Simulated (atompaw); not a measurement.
Building the PAW (atompaw) potential for Tc (Z = 43) (LDA (PW92), scalar-relativistic).

atompaw 4.2.0.5 was run on this input:

```
Tc 43
LDA-PW scalarrelativistic loggrid 1500 logderivrange -3 5 201
5 5 4 0 0 0
5 1 0
4 2 5
0 0 0
c
c
c
c
v
c
c
c
v
c
v
2
3.00 2.95 2.55 1.55
y
0.7
n
y
0.3
n
y
-0.15
n
custom polynom vanderbiltortho sinc
3 0 troulliermartins
3.00
3.00
3.00
3.00
3.00
1.55
PWSCFOUT
UPFDX 0.0125d0 UPFXMIN -7.d0 UPFZMESH 43.d0
END
```

Command:

```bash
atompaw < Tc.input > Tc.log
```

Resulting log (summary file):

```
[... start of the log left out ...]
   Valence                  :     -262.85505580819046

 PAW parameters:
       lmax =            2
         rc =    3.0147522391435491
        irc =         1119
   rc_shape =    2.9633097809409743
    rc_vloc =    2.5600168680658166
    rc_core =    1.5540778889424909
   Vloc: Norm-conserving Troullier-Martins with l= 3;e=   0.0000E+00
   Projector type: polynomial pseudization + Vanderbilt ortho.
   Sinc^2 compensation charge shape zeroed at   2.9633E+00

 Number of basis functions     6
 No.   n  nodes  l      Energy         Cp coeff         Occ
  1    5    4    0   -0.3865403E+00  0.9387510E+02  0.2000000E+01
  2  999    5    0    0.7000000E+00  0.8868304E+00  0.0000000E+00
  3    5    3    1   -0.1117929E+00  0.2009572E+04  0.0000000E+00
  4  999    4    1    0.3000000E+00  0.2305700E+03  0.0000000E+00
  5    4    1    2   -0.5006505E+00 -0.5114739E+01  0.5000000E+01
  6  999    2    2   -0.1500000E+00 -0.2426475E+00  0.0000000E+00

 Eigenvalues of overlap operator (in the basis of projectors):
    1       -1.04498733E+00
    2        3.18101066E-04
    3        1.05469302E+00
    4        1.37037968E+02
    5        2.93720412E+02
    6        1.59151693E+04

The overlap operator has at least one negative eigenvalue!
It might be not positive definite...
Program is stopping.
This probably means that your projectors are too similar
or that your PAW basis is incomplete.
Advice: try to change your input parameters (f.i. : reference energies).
```

The run stopped because the overlap operator built from these waves and projectors is not positive definite.

The run took about 5.7 s on one core of a shared server CPU.
